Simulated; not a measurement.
Reactions of `CC(C)[SiH2]O`.

Computed with an electronic-structure code on PBE0-D4/def2-TZVP structures; ΔE is electronic, products minus reactants. CCSD(T)/CBS is the MP2 limit (def2-TZVPP, def2-QZVPP) plus CCSD(T) − MP2 in def2-TZVPP, frozen cores. This one scheme is used for every species. DFT in def2-TZVPP. For Ge, Ti outer-core shells are correlated without core-valence functions, which leaves a few kJ/mol of doubt a bond. Scalar relativity is left out up to krypton. Each species was taken in one conformer, which may not be the lowest.

```json
{"reaction": "`CC(C)[SiH2]O` + `N[SiH](O)F` → `O[SiH2]N[SiH](O)F` + propane", "PBE0-D4 (kJ/mol)": "-80", "r2SCAN-D4 (kJ/mol)": "-83", "PBE-D4 (kJ/mol)": "-76", "CCSD/CBS(def2) (kJ/mol)": "-86"}
{"reaction": "`CC(C)[SiH2]O` → H₂ + `CC(C)[Si]O`", "PBE0-D4 (kJ/mol)": "208", "r2SCAN-D4 (kJ/mol)": "212", "PBE-D4 (kJ/mol)": "189", "CCSD/CBS(def2) (kJ/mol)": "206"}
{"reaction": "`CC(C)[SiH2]O` + `[OH][Ti]([OH])([OH])[OH]` → `CC(C)[O][Ti]([OH])([OH])[OH]` + silanol", "PBE0-D4 (kJ/mol)": "49", "r2SCAN-D4 (kJ/mol)": "45", "PBE-D4 (kJ/mol)": "47", "CCSD/CBS(def2) (kJ/mol)": "46"}
{"reaction": "`CC(C)[SiH2]O` + `CB[SiH](C)Cl` → `C[SiH](Cl)[SiH2]O` + `CBC(C)C`", "PBE0-D4 (kJ/mol)": "-19", "r2SCAN-D4 (kJ/mol)": "-17", "PBE-D4 (kJ/mol)": "-20", "CCSD/CBS(def2) (kJ/mol)": "-14"}
{"reaction": "`CC(C)[SiH2]O` + `[SiH3]OBS` → `CSBO[SiH3]` + `CC[SiH2]O`", "PBE0-D4 (kJ/mol)": "3", "r2SCAN-D4 (kJ/mol)": "1", "PBE-D4 (kJ/mol)": "1", "CCSD/CBS(def2) (kJ/mol)": "5"}
{"reaction": "`CC(C)[SiH2]O` + `N[Si](O)(O)O` → `O[SiH2]N[Si](O)(O)O` + propane", "PBE0-D4 (kJ/mol)": "-87", "r2SCAN-D4 (kJ/mol)": "-91", "PBE-D4 (kJ/mol)": "-84", "CCSD/CBS(def2) (kJ/mol)": "-92"}
{"reaction": "`CC(C)[SiH2]O` + `CS[SiH2][GeH3]` → `O[SiH2][SiH2][GeH3]` + `CSC(C)C`", "PBE0-D4 (kJ/mol)": "78", "r2SCAN-D4 (kJ/mol)": "83", "PBE-D4 (kJ/mol)": "75", "CCSD/CBS(def2) (kJ/mol)": "85"}
{"reaction": "`CC(C)[SiH2]O` → propane + `O[SiH]`", "PBE0-D4 (kJ/mol)": "183", "r2SCAN-D4 (kJ/mol)": "189", "PBE-D4 (kJ/mol)": "170", "CCSD/CBS(def2) (kJ/mol)": "173"}
{"reaction": "`CC(C)[SiH2]O` + `O[SiH](O)O` → `O[SiH2]O[SiH](O)O` + propane", "PBE0-D4 (kJ/mol)": "-134", "r2SCAN-D4 (kJ/mol)": "-141", "PBE-D4 (kJ/mol)": "-127", "CCSD/CBS(def2) (kJ/mol)": "-144"}
{"reaction": "`CC(C)[SiH2]O` + `O[SiH2]F` → `O[SiH2]O[SiH2]F` + propane", "PBE0-D4 (kJ/mol)": "-129", "r2SCAN-D4 (kJ/mol)": "-136", "PBE-D4 (kJ/mol)": "-122", "CCSD/CBS(def2) (kJ/mol)": "-142"}
```

(1) Give the CCSD(T)/CBS values in the same order. (Estimate.)

Largest T1 diagnostic: 0.024, for `[OH][Ti]([OH])([OH])[OH]`.

Answers

(1) The calculation gave: -84, 202, 44, -14, 5, -91, 84, 176, -141, -137 kJ/mol.

Wall-clock times of runs on species here (2 to 18 atoms): PBE-D4/def2-TZVPP single point (25 runs), 0.1 to 16 s each on 2 to 4 threads, plus one NVIDIA H100 GPU for 4 of the runs; r2SCAN-D4/def2-TZVPP single point (25 runs), 0.2 to 18 s each on 2 to 4 threads, plus one NVIDIA H100 GPU for 4 of the runs; PBE0-D4/def2-TZVP relaxation (25 runs), 0.15 s to 4.3 min each on 2 to 4 threads, plus one NVIDIA H100 GPU for 5 of the runs; PBE0-D4/def2-TZVP vibrational analysis (19 runs), 0.15 s to 4.8 min each on 2 to 4 threads, plus one NVIDIA H100 GPU for one of the runs. They ran on various AMD EPYC, Arm Neoverse and Intel Xeon processors (where recorded). Some hosts and some GPUs were shared, and the program was a development build.
